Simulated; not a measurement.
Reaction (ligand exchange at the Si–C bond): `C[SiH2]C=O` + `PS` → `C[SiH2]SP` + `C=O`

Program: an electronic-structure code. Geometries: PBE0-D4/def2-TZVP. ΔE: electronic, gas phase. CCSD(T)/CBS is the MP2 limit (def2-TZVPP, def2-QZVPP) plus CCSD(T) − MP2 in def2-TZVPP, frozen cores. This one scheme is used for every species. Functionals use def2-TZVPP. One conformer a species, not always the lowest.

`C[SiH2]C=O`:

Cartesian coordinates in Å:
```
C 0.470 0.658 1.197
Si -0.499 -0.524 0.136
C -0.039 -0.255 -1.714
O 0.764 0.576 -2.061
H 0.251 1.689 0.913
H 1.541 0.494 1.065
H 0.226 0.529 2.254
H -1.972 -0.326 0.249
H -0.211 -1.951 0.451
H -0.532 -0.890 -2.491
```

`PS`:

Z-matrix (Å, degrees):
```
P
S 1 2.116
H 1 1.419 2 97.5
H 1 1.419 2 97.4 3 -94.1
H 2 1.342 1 94.4 3 -132.7
```

`C[SiH2]SP`:

Cartesian coordinates in Å:
```
C 0.437 -1.043 1.704
Si -0.113 0.105 0.342
S 0.601 -0.649 -1.530
P -0.159 0.835 -2.836
H 1.526 -1.108 1.742
H 0.035 -2.047 1.552
H 0.082 -0.675 2.670
H -1.597 0.202 0.280
H 0.430 1.477 0.538
H -1.491 0.909 -2.342
H 0.248 1.995 -2.119
```

`C=O`:

Z-matrix (Å, degrees):
```
C
O 1 1.195
H 1 1.109 2 122.0
H 1 1.109 2 122.0 3 -180.0
```

CCSD(T)/CBS gives -19.2 kcal/mol.

Problem. Another level gave -17.8 kcal/mol. Which?
A. BLYP/def2-TZVPP
B. PBE-D4/def2-TZVPP
C. CAM-B3LYP/def2-TZVPP
D. BHLYP-D4/def2-TZVPP

Solution. B. PBE-D4 -17.8, BHLYP-D4 -19.3, CAM-B3LYP -16.2, BLYP -14.8 kcal/mol.

Largest T1 diagnostic among the species: 0.015.

From r2SCAN to r2SCAN0 (25 % exact exchange), in def2-TZVPP and without D4, ΔE moves by −0.9 kcal/mol. Leaving LDA and LC-ωPBE aside and taking each functional with its dispersion term where it has one, the values, not all of them listed here, spread over 2.6 kcal/mol, from PBE-QIDH to BLYP-D4. At CCSD(T), def2-SVP lies +1.2 kcal/mol from the extrapolated value and def2-TZVPP +0.5 kcal/mol.

CCSD(T)/CBS has its own doubt, a few kJ/mol and more with outer-core shells, so smaller differences from it don't rank the levels.

Wall times of runs on species here (4 to 11 atoms): BLYP-D4/def2-TZVPP single point (4 runs), 0.35 to 2.4 s each on 2 to 4 threads; PBE-D4/def2-TZVPP single point (4 runs), 0.4 to 3 s each on 2 to 4 threads; BHLYP-D4/def2-TZVPP single point (4 runs), 0.35 to 3.6 s each on 2 to 4 threads; PBE0-D4/def2-TZVP relaxation (4 runs), 4.1 to 38 s each on 2 to 4 threads; CCSD(T)/def2-QZVPP single point (2 runs), 7 to 47 s each on 2 threads; PBE0-D4/def2-TZVP vibrational analysis (4 runs), 4 s to 2.4 min each on 2 to 4 threads. They ran on Arm Neoverse V1 or Arm Neoverse V2 (where recorded). Some hosts were shared, and the program was a development build.
